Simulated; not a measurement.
Input (B3LYP-D3(BJ)/def2-TZVP) for relaxing RbCl in its triplet state, an excited state (the ground state is the ionic closed-shell singlet, with a much shorter bond):

Input:
```yaml
crystal:
  periodic: [false, false, false]
  atoms:
    - {symbol: Rb, position_ang: [-0.83488730, -0.77295162, -0.74803961]}
    - {symbol: Cl, position_ang: [0.79984106, 0.75731633, 0.77773780]}
basis:
  gaussian:
    orbitals: def2-TZVP
hamiltonian:
  xc: b3lyp
  dispersion: d3bj
magnetization: {spin_polarized: true, initial_magnetization: 2}
relax: {f_tol: 0.002, max_steps: 150}
```

Output:

```
WARN dft: RAYON_NUM_THREADS=1 ignored (pool sized by the plan → 1); use --threads N
Functional definition: B3LYP
integrals: 0.02 GiB planned
587 factors; their error is unknown
mean field: 0.23 GiB planned
mean field evaluation 1: about -13176.6352 eV, gradient 5.5e0 eV
mean field evaluation 2: about -13176.7526 eV, gradient 3.5e0 eV
mean field evaluation 4: about -13176.8065 eV, gradient 2.4e-1 eV
mean field evaluation 8: about -13176.8367 eV, gradient 4.0e-3 eV
mean field evaluation 16: about -13176.8367 eV, gradient 1.2e-5 eV
mean field evaluation 32: about -13176.8367 eV, gradient 2.5e-9 eV
mean field -13176.83669886 eV, -484.2398171025 hartree, gradient 2.5e-9 eV, S^2 2.003181; 1 other end points of the search recorded, 0 dependent functions left out
the calculation of the forces begins
reference -13176.83689119 eV, -484.2398241703 hartree; 14, 12 occupied and 56, 58 virtual orbitals, 587 factors
relax step   1: F+E_penalty+E_count = -13176.88934480 eV  Δ(F+E_penalty+E_count) = +0.000e0 eV  max|allowed force component| = 9.474e-1 eV/Å  Δτ_max = 0.0000 Å  (115 SCF iters, accepted)
these checks for a lower state are left out or cut short: starts, cluster_reference, orbital_swaps, neighbouring_geometries, increment
integrals: 0.02 GiB planned
587 factors; their error is unknown
mean field: 0.23 GiB planned
mean field -13177.19086226 eV, -484.2528323673 hartree, gradient 1.5e-7 eV, S^2 2.003191; 1 other end points of the search recorded, 0 dependent functions left out
the calculation of the forces begins
reference -13177.19105348 eV, -484.2528393947 hartree; 14, 12 occupied and 56, 58 virtual orbitals, 587 factors
relax step   2: F+E_penalty+E_count = -13177.24262468 eV  Δ(F+E_penalty+E_count) = -3.533e-1 eV  max|allowed force component| = 6.902e-1 eV/Å  Δτ_max = 0.1149 Å  (141 SCF iters, accepted)
these checks for a lower state are left out or cut short: starts, cluster_reference, orbital_swaps, neighbouring_geometries, increment
integrals: 0.02 GiB planned
587 factors; their error is unknown
mean field: 0.22 GiB planned
mean field evaluation 64: about -13177.3377 eV, gradient 4.4e-5 eV
mean field -13177.33774205 eV, -484.2582301000 hartree, gradient 6.5e-6 eV, S^2 2.003205; 0 other end points of the search recorded, 0 dependent functions left out
the calculation of the forces begins
reference -13177.33793813 eV, -484.2582373059 hartree; 14, 12 occupied and 56, 58 virtual orbitals, 587 factors
relax step   3: F+E_penalty+E_count = -13177.38865789 eV  Δ(F+E_penalty+E_count) = -1.460e-1 eV  max|allowed force component| = 3.908e-1 eV/Å  Δτ_max = 0.0837 Å  (47 SCF iters, accepted)
these checks for a lower state are left out or cut short: starts, cluster_reference, orbital_swaps, neighbouring_geometries, increment
integrals: 0.02 GiB planned
587 factors; their error is unknown
mean field: 0.22 GiB planned
mean field -13177.46061272 eV, -484.2627455137 hartree, gradient 7.1e-6 eV, S^2 2.003220; 0 other end points of the search recorded, 0 dependent functions left out
the calculation of the forces begins
reference -13177.46081816 eV, -484.2627530637 hartree; 14, 12 occupied and 56, 58 virtual orbitals, 587 factors
relax step   4: F+E_penalty+E_count = -13177.51026918 eV  Δ(F+E_penalty+E_count) = -1.216e-1 eV  max|allowed force component| = 1.472e-1 eV/Å  Δτ_max = 0.1483 Å  (40 SCF iters, accepted)
these checks for a lower state are left out or cut short: starts, cluster_reference, orbital_swaps, neighbouring_geometries, increment
integrals: 0.02 GiB planned
587 factors; their error is unknown
mean field: 0.22 GiB planned
mean field -13177.51620989 eV, -484.2647886722 hartree, gradient 6.1e-6 eV, S^2 2.003228; 0 other end points of the search recorded, 0 dependent functions left out
the calculation of the forces begins
reference -13177.51642785 eV, -484.2647966821 hartree; 14, 12 occupied and 56, 58 virtual orbitals, 587 factors
relax step   5: F+E_penalty+E_count = -13177.58103778 eV  Δ(F+E_penalty+E_count) = -7.077e-2 eV  max|allowed force component| = 9.731e-2 eV/Å  Δτ_max = 0.2000 Å  (46 SCF iters, accepted)
these checks for a lower state are left out or cut short: starts, cluster_reference, orbital_swaps, neighbouring_geometries, increment
integrals: 0.02 GiB planned
587 factors; their error is unknown
mean field: 0.22 GiB planned
mean field evaluation 96: about -13177.4993 eV, gradient 9.4e-1 eV
mean field -13177.53321581 eV, -484.2654136280 hartree, gradient 5.0e-6 eV, S^2 2.003229; 0 other end points of the search recorded, 0 dependent functions left out
the calculation of the forces begins
reference -13177.53344295 eV, -484.2654219753 hartree; 14, 12 occupied and 56, 58 virtual orbitals, 587 factors
relax step   6: F+E_penalty+E_count = -13177.60993473 eV  Δ(F+E_penalty+E_count) = -2.890e-2 eV  max|allowed force component| = 3.362e-3 eV/Å  Δτ_max = 0.1950 Å  (47 SCF iters, accepted)
these checks for a lower state are left out or cut short: starts, cluster_reference, orbital_swaps, neighbouring_geometries, increment
integrals: 0.02 GiB planned
587 factors; their error is unknown
mean field: 0.22 GiB planned
mean field -13177.53288985 eV, -484.2654016494 hartree, gradient 6.1e-6 eV, S^2 2.003229; 0 other end points of the search recorded, 0 dependent functions left out
the calculation of the forces begins
reference -13177.53311676 eV, -484.2654099882 hartree; 14, 12 occupied and 56, 58 virtual orbitals, 587 factors
relax step   7: F+E_penalty+E_count = -13177.60998789 eV  Δ(F+E_penalty+E_count) = -5.316e-5 eV  max|allowed force component| = 1.542e-3 eV/Å  Δτ_max = 0.0065 Å  (39 SCF iters, accepted)
these checks for a lower state are left out or cut short: starts, cluster_reference, orbital_swaps, neighbouring_geometries, increment
integrals: 0.02 GiB planned
587 factors; their error is unknown
mean field: 0.22 GiB planned
mean field -13177.53260483 eV, -484.2653911749 hartree, gradient 5.1e-6 eV, S^2 2.003229; 0 other end points of the search recorded, 0 dependent functions left out
the calculation of the forces begins
reference -13177.53283154 eV, -484.2653995065 hartree; 14, 12 occupied and 56, 58 virtual orbitals, 587 factors
relax step   8: F+E_penalty+E_count = -13177.61000117 eV  Δ(F+E_penalty+E_count) = -1.328e-5 eV  max|allowed force component| = 1.051e-4 eV/Å  Δτ_max = 0.0055 Å  (39 SCF iters, accepted)
integrals: 0.02 GiB planned
587 factors; their error is unknown
mean field: 0.22 GiB planned
mean field evaluation 128: about -13177.5326 eV, gradient 1.0e-1 eV
mean field -13177.53260483 eV, -484.2653911749 hartree, gradient 5.1e-6 eV, S^2 2.003229; 3 other end points of the search recorded, 0 dependent functions left out
the calculation of the forces begins
reference -13177.53283154 eV, -484.2653995065 hartree; 14, 12 occupied and 56, 58 virtual orbitals, 587 factors
Total energy: -13177.61022788 eV, -484.2682437697 hartree
Atom 0 at    -1.275196    -1.185124    -1.159002 Å, force    -0.000105    -0.000098    -0.000098 eV/Å
Atom 1 at     1.240149     1.169488     1.188700 Å, force     0.000105     0.000098     0.000098 eV/Å
Dipole moment:     0.108634     0.101692     0.101394 e Å
```
